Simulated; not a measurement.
The same group exchange along the group B, Ga, In.

Isolated molecules relaxed with PBE0-D4/def2-TZVP; ΔE leaves out vibrations. CCSD(T)/CBS is the MP2 limit (def2-TZVPP, def2-QZVPP) plus CCSD(T) − MP2 in def2-TZVPP, frozen cores. This one scheme is used for every species. Elements past krypton have def2 core potentials. For Ga, In outer-core shells are correlated without core-valence functions, which leaves a few kJ/mol of doubt a bond. Scalar relativity is left out up to krypton. Each species was taken in one conformer, which may not be the lowest.

Problem. Order these by ΔE at CCSD(T)/CBS, lowest first. (Estimate.)
A. `COB(F)S` + `CC` → `CCB(F)S` + CH₃OH
B. `C[O][Ga]([F])[SH]` + `CC` → `C[CH2][Ga]([F])[SH]` + CH₃OH
C. `C[O][In]([F])[SH]` + `CC` → `C[CH2][In]([F])[SH]` + CH₃OH

Solution. C (+33.2 kJ/mol), B (+55.2 kJ/mol), A (+127.2 kJ/mol).

Largest T1 diagnostic: 0.016, for `C[O][In]([F])[SH]`.

Wall-clock times of runs on species here: PBE0-D4/def2-TZVP vibrational analysis (7 runs), 20 s to 6.2 min each. They ran on 2 to 4 threads of various AMD EPYC, Arm Neoverse and Intel Xeon processors (where recorded), plus one NVIDIA H100 GPU for one of the runs. Some shared hosts and GPUs; development build.
